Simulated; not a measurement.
Total energies of AlMe2(OAc) (C4H9AlO2) from the program at PBE0-D4/def2-TZVPD, gas phase (1 Eh = 27.2114 eV = 2625.5 kJ/mol). The reference geometry is relaxed at PBE-D4/def2-SVP.

Cartesian coordinates in Å:
```
Al -0.4491 -0.5016 0.5164
C -1.8594 -1.5511 -0.3501
H -1.9296 -1.3484 -1.4390
H -2.8567 -1.3377 0.0906
H -1.6860 -2.6419 -0.2284
C -0.0100 -0.5086 2.4261
H 0.8844 0.1070 2.6555
H 0.1903 -1.5359 2.7985
H -0.8498 -0.1087 3.0344
O -0.2756 1.2831 -0.2679
C 0.7971 0.8665 -0.8413
C 1.5879 1.7472 -1.7589
O 1.1429 -0.3505 -0.6126
H 1.4791 2.8067 -1.4656
H 1.1859 1.6340 -2.7871
H 2.6488 1.4399 -1.7706
```

```tsv
state	geometry	energy (Eh)
charge 0 singlet	reference	-550.51354
charge -1 doublet	reference	-550.49100
free Al atom (doublet)	–	-242.24900
free C atom (triplet)	–	-37.80543
free H atom (doublet)	–	-0.50104
free O atom (triplet)	–	-75.01925
```

(1) Work out the vertical electron affinity, to the doublet.

(2) What is the binding energy per atom against free atoms?

(1) E(charge 0 singlet) − E(charge -1 doublet) = -550.51354 − (-550.49100) = -0.02254 Eh = -0.61 eV; negative, so the extra electron isn't bound.

(2) Atoms: 1 × (-242.24900) + 4 × (-37.80543) + 9 × (-0.50104) + 2 × (-75.01925) = -548.01858 Eh. Binding: -548.01858 − (-550.51354) = 2.49496 Eh = 67.89 eV, or 4.24 eV for each of 16 atoms (no zero-point energy, no counterpoise term).

At PBE0-D4/def2-TZVPD the highest occupied level of the charge -1 doublet lies above zero (up to 1.49 eV). By energy differences it is unbound by 0.61 eV (vertical, to the charge 0 singlet, at PBE0-D4/def2-TZVPD) and held by the finite basis.

Timing: of two timed runs behind this (PBE0-D4/def2-TZVPD single point; inputs of 16 atoms), the shorter took 7 s of wall time and the longer 71 s, on 4 threads of Arm Neoverse V2. Launch command: `dft run in.yaml --threads 4 --pin off --events-out ev --progress --plain --max-ram 4787MiB`. The hosts were shared, so the times are rough. The program was a development build.
